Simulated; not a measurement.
Calculated with an electronic-structure code (gas phase, PBE0-D4/def2-TZVP geometries, no zero-point term in ΔE). CCSD(T)/CBS is the MP2 limit (def2-TZVPP, def2-QZVPP) plus CCSD(T) − MP2 in def2-TZVPP, frozen cores. This one scheme is used for every species. DFT in def2-TZVPP. B3LYP here is the variant with VWN-RPA as its local correlation; programs differ in this. Each species was taken in one conformer, which may not be the lowest.

Consider the formal loss of a carbene: `NC(F)(F)N[SiH3]` → `F[C]F` + `NN[SiH3]`.

Problem. Is it downhill or uphill in electronic energy at CCSD(T)/CBS, and by how much? (Estimate.)

Solution. Computed: Uphill: ΔE = +101.6 kcal/mol.

Problem. What do these levels give: PBE0-D4, B3LYP-D4, B2PLYP, r2SCAN, HF/def2-TZVPP, MP2/def2-TZVPP, CCSD/def2-TZVPP, CCSD(T)/def2-TZVPP, MP2/def2-QZVPP, HF/CBS(def2), MP2/CBS(def2), CCSD/CBS(def2)? (Estimate.)

Solution. The program gave: PBE0-D4 105.3, B3LYP-D4 99.4, B2PLYP 99.5, r2SCAN 105.1, HF/def2-TZVPP 94.7, MP2/def2-TZVPP 107.0, CCSD/def2-TZVPP 100.7, CCSD(T)/def2-TZVPP 100.8, MP2/def2-QZVPP 107.3, HF/CBS(def2) 94.1, MP2/CBS(def2) 107.8, CCSD/CBS(def2) 101.5 kcal/mol.

Largest T1 diagnostic among the species: 0.017.

The D4 term adds +3.6 kcal/mol with B3LYP and +1.9 kcal/mol with PBE0; it sums over pairs of atoms, weighted by their polarisabilities, and B3LYP, whose exchange is more repulsive, gets the larger term. In def2-TZVPP, CCSD(T) changes the Hartree–Fock value by +6.1 kcal/mol (the triples alone add +0.1 kcal/mol) and MP2 changes it by +12.3 kcal/mol. From PBE to PBE0 (25 % exact exchange), in def2-TZVPP and without D4, ΔE moves by +5.1 kcal/mol.

Wall times of runs on species here (3 to 12 atoms): PBE0-D4/def2-TZVPP single point (3 runs), 0.77 to 9.6 s each; PBE0-D4/def2-TZVP relaxation (3 runs), 6.5 to 92 s each; CCSD(T)/def2-TZVPP single point (3 runs), 2.6 s to 7.5 min each; MP2/def2-QZVPP single point (2 runs), 10 to 61 s each. They ran on 2 to 4 threads of AMD EPYC 7R13 or Intel Xeon at 2.5 GHz (where recorded). Some hosts were shared, and the program was a development build.
